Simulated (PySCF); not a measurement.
Species: Cu(SMe2)(CN), C3H6CuNS (singlet state).
SMILES: `C[S](C)->[Cu][C]#N`

The closed-shell ground state was solved at several levels (PySCF, density fitting, gas phase, non-relativistic). Geometry: PBE0-D3(BJ)/def2-SVP; no solvent, vibrations or thermal averaging.

| level | basis functions | total energy (Eh) | HOMO (eV) | LUMO (eV) | gap (eV) | dipole (D) |
| --- | --- | --- | --- | --- | --- | --- |
| PBE0/pcSseg-1 (pcSseg-2 on Cu) | 195 | -2210.8280 | -7.30 | -0.70 | 6.60 | 10.64 |
| B3LYP/pcSseg-1 (pcSseg-2 on Cu) | 195 | -2211.5049 | -7.10 | -0.93 | 6.17 | 10.54 |
| wB97X-D/def2-SVPD | 189 | -2210.9322 | -9.35 | 0.66 | 10.01 | 10.91 |

Question: What might PBE/pcSseg-1 (pcSseg-2 on Cu) (195 basis functions) give for the same quantities?

Answer: Total energy -2210.8019 Eh, HOMO -5.84 eV, LUMO -1.65 eV, gap 4.19 eV, dipole 10.24 D.

Question: Over all these levels, which gives the widest orbital gap and which the narrowest?

Answer: wB97X-D/def2-SVPD (range-separated hybrid) has the widest, 10.01 eV, and PBE/pcSseg-1 (pcSseg-2 on Cu) (GGA) the narrowest, 4.19 eV. Functional and basis both differ between the two, so the spread mixes both effects.

Question: In the pcSseg-1 (pcSseg-2 on Cu) basis, how does the gap go with the fixed share of exact exchange?

Answer: PBE (0 %) 4.19 eV; B3LYP (20 %) 6.17 eV; PBE0 (25 %) 6.60 eV. Each rise in the share widens the gap here.

Question: How far do the dipole and the HOMO energy spread over the levels?

Answer: The dipole runs from 10.24 to 10.91 D (mean 10.58 D) and the HOMO from -9.35 to -5.84 eV.

The pairwise dispersion term of wB97X-D wasn't added to the energies; at a given geometry it leaves orbitals and properties as they are.

Wall times with 12 atoms in the input: B3LYP/pcSseg-1 Cu:pcSseg-2 NMR shielding, 19 s; PBE0/pcSseg-1 Cu:pcSseg-2 NMR shielding, 46 s; TDDFT wB97X-D/def2-SVPD, 47 s; PBE/pcSseg-1 Cu:pcSseg-2 NMR shielding, 49 s. They ran on one thread of Intel Xeon 6975P-C. Each time covers all that its run computed. The hosts were shared with other jobs.
